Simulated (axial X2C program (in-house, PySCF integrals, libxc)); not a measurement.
# Photoelectron levels of RgBr by EOM-IP-CCSD

Calculated with an in-house all-electron X2C program for linear molecules (integrals from PySCF): two-component X2C with atomic mean-field Coulomb and Gaunt terms, Gaussian nuclei, basis Rg dyall-cv3z, Br dyall-cv3z with contracted cores.

R = 2.341 Å (near the PBE0 minimum at charge 0 of the determinant lowest at the starting distance; the state shown can have its own minimum elsewhere).

Hartree–Fock spinors of RgBr (one of each Kramers pair; a window near the gap, which can cut inner shells):

```tsv
ω	occupied	ε (eV)	character
1/2	yes	-14.21	48% Br p, 27% Rg d, 20% Rg s
3/2	yes	-12.94	68% Rg d, 29% Br p
1/2	yes	-12.09	43% Br p, 26% Rg s, 25% Rg d
5/2	yes	-11.37	100% Rg d
1/2	yes	-10.75	34% Br p, 32% Rg d, 21% Rg s
3/2	yes	-10.39	50% Br p, 42% Rg d, 4% Rg f
1/2	no	-0.79	35% Rg d, 32% Rg p, 17% Br p
1/2	no	1.05	91% Rg p, 4% Br p
3/2	no	1.40	97% Rg p
1/2	no	1.73	88% Rg p, 4% Rg d, 3% Rg s
1/2	no	3.05	81% Rg p, 8% Rg s, 4% Br p
1/2	no	3.58	73% Rg s, 13% Rg p, 5% Br d
```

Vertical ionisation energies of RgBr to the states of RgBr⁺:

```json
{"Ω of RgBr⁺": "3/2", "vertical IE (eV)": "9.949", "above lowest (cm⁻¹)": "0", "ionised spinor": "45% Br pπ, 40% Rg dπ, 8% Rg dδ", "one-hole weight": "0.94"}
{"Ω of RgBr⁺": "1/2", "vertical IE (eV)": "10.620", "above lowest (cm⁻¹)": "5413", "ionised spinor": "43% Br pπ, 25% Rg dπ, 11% Rg sσ", "one-hole weight": "0.95"}
{"Ω of RgBr⁺": "5/2", "vertical IE (eV)": "10.622", "above lowest (cm⁻¹)": "5427", "ionised spinor": "100% Rg dδ", "one-hole weight": "0.93"}
```

(1) How far does the lowest EOM-IP-CCSD energy lie from the Koopmans value −ε of the highest filled spinor?

(2) Take the first Ω = 1/2 and Ω = 3/2 rows of π character: how far apart are they, and which lies lower?

This point took 33 s on 1 thread of Arm Neoverse N1, with other jobs on the host.

Reference electrons by ω block (each with its −ω partner): 1/2: 40, 3/2: 22, 5/2: 9, 7/2: 2. 18 electrons of RgBr correlated (inner shells frozen), 90 natural virtual spinors (a truncated set); levels can be off by some tenths of an eV. Roots sought by Ω: (1/2: 4, 3/2: 3, 5/2: 1); the list ends where they run out and leaves out roots under 60 % one-particle weight. The solver can skip a root, and states that need a further excitation, which the method places far too high, are missing though they may lie low or lowest. T1 of the reference 0.022 (Lee–Taylor). Number of frozen shells: Rg 6 s, 5 p, 3 d, 2 f; Br 3 s, 2 p, 1 d.

Results:

(1) 9.949 eV against 10.39 eV, a shift of -0.44 eV: relaxation of the final state lowers the energy and the loss of correlation raises it.

(2) E(3/2) − E(1/2) = 0 − 5413 = -5413 cm⁻¹ at EOM-IP-CCSD: inverted, Ω = 3/2 lower. Splittings at this level can be off by ten to twenty per cent.
